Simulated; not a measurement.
Values are calculated unless marked as measured or tabulated.
Lr III, configuration [Rn] 5f14 7s1 (the NIST ground configuration). Code: a radial shooting solver on a logarithmic mesh with Libxc functionals. Model: scalar-relativistic Kohn-Sham, PBE, spin-unpolarised, spherical densities, point nucleus.

X-ray form factor f0, the Fourier transform of the density (f0(0) = 101):

| sin(theta)/lambda (1/angstrom) | f0 (electrons) |
|---|---|
| 0.05 | 99.977 |
| 0.1 | 97.174 |
| 0.15 | 93.178 |
| 0.2 | 88.554 |
| 0.25 | 83.705 |
| 0.3 | 78.898 |
| 0.4 | 70.033 |
| 0.5 | 62.572 |
| 0.6 | 56.454 |
| 0.8 | 47.171 |
| 1 | 40.461 |
| 1.25 | 34.186 |
| 1.5 | 29.185 |
| 2 | 21.380 |

The calculation behind this took 5.3 s of wall time on one thread (processor not recorded).
